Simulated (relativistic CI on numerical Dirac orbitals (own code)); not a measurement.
**Es⁴⁰⁺: computed level list**

Calculated at this level of theory: Dirac-Coulomb-Breit CI, KLI orbitals optimised for each configuration, a model potential for QED, unscaled Slater integrals (own radial code, finite nucleus).

Configuration list (outside the closed core [Ar] 3d10): 4s2 4p6 4d10 4f13, 4s2 4p6 4d9 4f14, 4s2 4p6 4d10 4f12 5s, 4s2 4p6 4d10 4f11 5s2, 4s2 4p6 4d10 4f12 5p, 4s2 4p5 4d10 4f14, 4s2 4p6 4d10 4f11 5s 5p, 4s2 4p6 4d10 4f12 5d, 4s2 4p6 4d10 4f11 5p2, 4s2 4p6 4d10 4f11 5s 5d, 4s2 4p6 4d9 4f12 5s2, 4s 4p6 4d10 4f14, 4s2 4p6 4d8 4f14 5s, 4s2 4p6 4d9 4f13 5p, 4s2 4p6 4d10 4f12 6s, 4s2 4p6 4d10 4f12 5g. Levels of other configurations are missing.

The lowest level is 4s2 4p6 4d10 4f13 2F°_7/2, with 100 % of that term; Hund's rules for 4s2 4p6 4d10 4f13 give 2F° with J = 7/2, in agreement.

```
No.      Configuration  Term     J   E (eV)    %  Next component (%)  Landé g
  1  4s2 4p6 4d10 4f13   2F°   7/2    0.000  100                        1.136
  2  4s2 4p6 4d10 4f13   2F°   5/2   18.293  100                        0.850
  3        4f12(3H) 5s    4H  13/2  263.257   95                5 2I    1.216
  4        4f12(3H) 5s    2H  11/2  265.041   61               33 4H    1.088
  5        4f12(3F) 5s    4F   9/2  265.361   63               34 2G    1.239
  6        4f12(3F) 5s    2F   7/2  266.491   39               38 2G    1.034
  7        4f12(1D) 5s    2D   5/2  272.204   52               28 4P    1.254
  8        4f12(1D) 5s    2D   3/2  272.451   53               25 4F    0.830
  9        4f12(3H) 5s    4H   9/2  281.597   74               20 2H    0.966
 10        4f12(3H) 5s    4H  11/2  281.638   66               34 2H    1.112
 11        4f12(3P) 5s    4P   1/2  282.636   48               36 2S    2.120
 12        4f12(3F) 5s    4F   7/2  283.391   62               21 2G    1.063
 13        4f12(1G) 5s    2G   9/2  283.980   38               31 2H    1.110
 14        4f12(3F) 5s    4F   5/2  284.594   65               33 2F    0.975
 15        4f12(3F) 5s    2F   7/2  284.904   56               19 4F    1.064
 16        4f12(3P) 5s    4P   5/2  290.069   55               33 2F    1.288
 17        4f12(3F) 5s    4F   3/2  290.436   40               33 2P    1.062
 18        4f12(1I) 5s    2I  13/2  291.882   95                5 4H    1.079
 19        4f12(1I) 5s    2I  11/2  291.986   94                5 2H    0.927
 20        4f12(3P) 5s    4P   3/2  293.896   66               31 2P    1.568
 21        4f12(3P) 5s    2P   1/2  295.186   71               29 4P    1.242
 22        4f12(3H) 5s    4H   7/2  300.556   66               30 2G    0.748
 23        4f12(3H) 5s    2H   9/2  301.687   47               26 2G    0.982
 24        4f12(1D) 5s    2D   3/2  306.919   46               33 4F    0.780
 25        4f12(1D) 5s    2D   5/2  307.076   45               24 2F    1.144
 26        4f12(1S) 5s    2S   1/2  320.903   63               23 4P    1.959
 27        4f12(3H) 5p   4G°  11/2  348.387   57              22 2H°    1.191
 28        4f12(3H) 5p   2I°  13/2  349.265   44              27 4I°    1.112
 29        4f12(1G) 5p   2F°   7/2  350.442   32              32 4D°    1.190
 30        4f12(3F) 5p   2G°   9/2  351.043   36              27 2H°    1.084
 31        4f12(1D) 5p   2D°   3/2  357.210   38              29 2P°    1.115
 32        4f12(1D) 5p   2F°   5/2  357.526   46              23 2D°    0.970
 33        4f12(3H) 5p   4I°  11/2  366.420   52              20 2I°    0.991
 34        4f12(3H) 5p   4G°   9/2  366.769   32              32 4H°    1.043
 35        4f12(1S) 5p   2P°   1/2  368.207   51              35 4D°    0.662
 36        4f12(3F) 5p   4G°   7/2  368.473   31              25 2G°    1.027
 37        4f12(1G) 5p   2H°   9/2  369.157   34              27 2G°    1.005
 38        4f12(3F) 5p   4F°   5/2  369.441   40              28 4D°    1.121
 39        4f12(3F) 5p   2F°   7/2  370.330   32              28 4G°    1.062
 40        4f12(3P) 5p   4P°   3/2  375.095   26              20 4D°    1.208
 41        4f12(3P) 5p   2D°   5/2  375.839   27              27 4G°    1.060
 42        4f12(1I) 5p   2K°  13/2  376.569   70              27 2I°    0.973
 43        4f12(1I) 5p   2H°  11/2  377.422   61              34 2I°    1.035
 44        4f12(3P) 5p   4P°   1/2  378.640   53              28 4D°    1.794
 45        4f12(3P) 5p   4D°   3/2  380.262   47              30 2P°    1.250
```

Energies count from the lowest computed level; ° marks odd parity. Percentages are summed over parent terms; the parents shown are those of the largest component, closed shells are left out there.

The mean weight of the leading LS term, summed over parents, in these 45 levels is 55 %, and that of the leading jj configuration (from the same eigenvectors) 98 %, so jj coupling describes them better and the LS labels are nominal.

At this charge energies of transitions that change n are usually good to better than 1 %, and those within a shell (Δn = 0) to a few per cent.

LS names give the leading component of a level, which can be under half, so a name can repeat, a term be missing and a line seem to break the LS rules.

Timing: the run behind this needed 2.3 s on one thread (processor not recorded).
